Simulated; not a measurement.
Ra48+, configuration [Kr] 4d4. All-electron calculation, Dirac Kohn-Sham, BLYP, spin-unpolarised, spherical densities, finite nucleus; open shells fill j = l - 1/2 first; Fermi nuclear charge, rms radius 5.7211 fm. Program: a radial shooting solver on a logarithmic mesh with Libxc functionals.

Unscreened Slater integrals over Kohn-Sham orbitals (eV). Large and small components are both included. Empty in this configuration: 4d5/2.

F0(4d3/2,4d3/2): 75.331
F2(4d3/2,4d3/2): 38.095
F0(4d3/2,4p3/2): 73.670
F2(4d3/2,4p3/2): 37.283
G1(4d3/2,4p3/2): 44.926
G3(4d3/2,4p3/2): 29.077
F0(4d3/2,4p1/2): 76.656
G1(4d3/2,4p1/2): 49.075
F0(4d3/2,4s1/2): 76.085
G2(4d3/2,4s1/2): 37.431
F0(4d3/2,4d5/2): 74.513
F2(4d3/2,4d5/2): 37.726
G2(4d3/2,4d5/2): 37.430
G4(4d3/2,4d5/2): 25.534
F0(4p3/2,4p3/2): 72.405
F2(4p3/2,4p3/2): 37.439
F0(4p3/2,4p1/2): 75.101
G2(4p3/2,4p1/2): 37.112
F0(4p3/2,4s1/2): 74.590
G1(4p3/2,4s1/2): 49.270
F0(4p3/2,4d5/2): 72.933
F2(4p3/2,4d5/2): 37.086
G1(4p3/2,4d5/2): 45.415
G3(4p3/2,4d5/2): 29.286
F0(4p1/2,4p1/2): 78.315
F0(4p1/2,4s1/2): 77.670
G1(4p1/2,4s1/2): 51.484
F0(4p1/2,4d5/2): 75.788
G3(4p1/2,4d5/2): 30.673
F0(4s1/2,4s1/2): 77.113
F0(4s1/2,4d5/2): 75.251
G2(4s1/2,4d5/2): 37.220
F0(4d5/2,4d5/2): 73.735
F2(4d5/2,4d5/2): 37.426
F4(4d5/2,4d5/2): 25.518

Time and hardware: the calculation behind this took 0.09 s (wall time) on one thread (processor not recorded).
